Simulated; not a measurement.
PBE against PBE0 for H8O3Si3 (SMILES O[SiH2][Si](O)(O)[SiH3]), multiplicity 1. Each level is taken at its own relaxed geometries (where no basis is named, def2-TZVP; DFT functionals carry a dispersion term only where D3 is named).

The structure compared is the lowest at PBE0 among those that both levels reach and that pass the checks made (modes over 15 cm⁻¹, clear bonding, no singlet with degenerate open orbitals and, where defined, T1 under 0.022 for singlets or 0.03 for open shells and <S²> within 0.1 of the pure value). Its geometry at PBE0:

```xyz
14

O      1.3041    -1.2644    -2.2768
Si     1.7958    -0.6482    -0.8226
Si    -0.0132     0.5735     0.0548
O     -0.8288     0.9298    -1.3498
O      0.5833     1.9147     0.8140
Si    -1.4810    -0.5440     1.5258
H      0.6182    -0.7536    -2.7138
H      2.9880     0.2346    -0.9689
H      2.1798    -1.7949     0.0413
H     -1.7091     1.3062    -1.3000
H      0.0192     2.3867     1.4282
H     -0.7943    -0.9138     2.7935
H     -2.0343    -1.7762     0.9019
H     -2.6277     0.3497     1.8726
```
Charge 0, spin multiplicity 1.

```json
[
 {"quantity": "mean O–H bond (Å)", "PBE": "0.971", "PBE0": "0.959", "PBE − PBE0": "+0.012"},
 {"quantity": "mean O–Si bond (Å)", "PBE": "1.676", "PBE0": "1.656", "PBE − PBE0": "+0.020"},
 {"quantity": "mean Si–H bond (Å)", "PBE": "1.499", "PBE0": "1.490", "PBE − PBE0": "+0.009"},
 {"quantity": "mean Si–Si bond (Å)", "PBE": "2.366", "PBE0": "2.356", "PBE − PBE0": "+0.010"},
 {"quantity": "highest mode (cm⁻¹)", "PBE": "3746", "PBE0": "3914", "PBE − PBE0": "-168"},
 {"quantity": "harmonic zero-point energy (kcal/mol)", "PBE": "51.76", "PBE0": "53.66", "PBE − PBE0": "-1.90"}
]
```

The ab initio and DFT runs are restricted. Only some starts were tried; other isomers or loose complexes may lie lower. Modes are matched by rank, not by symmetry. 

PBE0 is itself an approximate functional, so these are differences between two approximations. Differences are taken before rounding.
Bonds are judged by distance (1.2 times the sum of covalent radii, 1.32 for bridging hydrogen, 1.5 where pieces are held stiffly; atoms across a flat four-ring of two O, N, S or halogen bridges, and doubly bridged s-block atoms, are not joined).
